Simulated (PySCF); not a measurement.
**Bonding in fac-Mo(NH3)3(CO)3**

fac-Mo(NH3)3(CO)3, C₃H₉MoN₃O₃ (singlet state).
Structure used (PBE0-D3(BJ)/def2-SVP), in Å, numbered top down from 1:
```xyz
19
C3H9MoN3O3 angstrom
Mo    -0.276   -0.300   -0.300
N     -0.316   -0.228    2.049
H     -1.048   -0.909    2.244
H     -0.604    0.642    2.499
H      0.517   -0.554    2.540
C     -0.225   -0.342   -2.230
O     -0.200   -0.374   -3.397
N      2.064   -0.172   -0.124
H      2.338   -0.897   -0.787
H      2.492   -0.421    0.768
H      2.513    0.688   -0.439
C     -2.201   -0.391   -0.428
O     -3.364   -0.453   -0.512
N     -0.265    2.049   -0.236
H     -0.584    2.510    0.616
H     -0.963    2.253   -0.952
H      0.590    2.522   -0.528
C     -0.265   -2.232   -0.335
O     -0.264   -3.399   -0.363
```

Bond orders from the PBE0/pcSseg-1 (def2-TZVP on Mo) density (PySCF). Geometry: PBE0-D3(BJ)/def2-SVP; no solvent, vibrations or thermal averaging. Atoms past krypton carry effective core potentials; spin–orbit coupling is left out.

Task: Give the Mayer order of every bond between heavy atoms, beside its length.

Result: 
```json
{"bond": "Mo1–N2", "length (Å)": "2.350", "Mayer order": "0.243"}
{"bond": "Mo1–C6", "length (Å)": "1.932", "Mayer order": "1.332"}
{"bond": "Mo1–N8", "length (Å)": "2.351", "Mayer order": "0.244"}
{"bond": "Mo1–C12", "length (Å)": "1.931", "Mayer order": "1.333"}
{"bond": "Mo1–N14", "length (Å)": "2.350", "Mayer order": "0.243"}
{"bond": "Mo1–C18", "length (Å)": "1.932", "Mayer order": "1.332"}
{"bond": "C6–O7", "length (Å)": "1.168", "Mayer order": "2.034"}
{"bond": "C12–O13", "length (Å)": "1.168", "Mayer order": "2.034"}
{"bond": "C18–O19", "length (Å)": "1.167", "Mayer order": "2.034"}
```

Task: And the bonds to hydrogen?

Result: H–N: 0.93 to 0.94 (9 bonds).

Task: Sum the orders of all bonds at each heavy atom with more than one neighbour.

Result: Mo1 4.727, N2 3.055, C6 3.366, N8 3.056, C12 3.367, N14 3.055, C18 3.366. Orders between atoms that aren't bonded are not in these sums.

The Mayer order sums products of elements of PS (density times overlap matrix) between the two atoms' basis functions, so it depends on the basis set.

These values come from a run that also computed NMR shieldings. The run took 80 s of wall time (grids of density and orbitals included) on one thread, Arm Neoverse V1 (aarch64), on a shared host, and the process peaked at 1.4 GiB of memory.
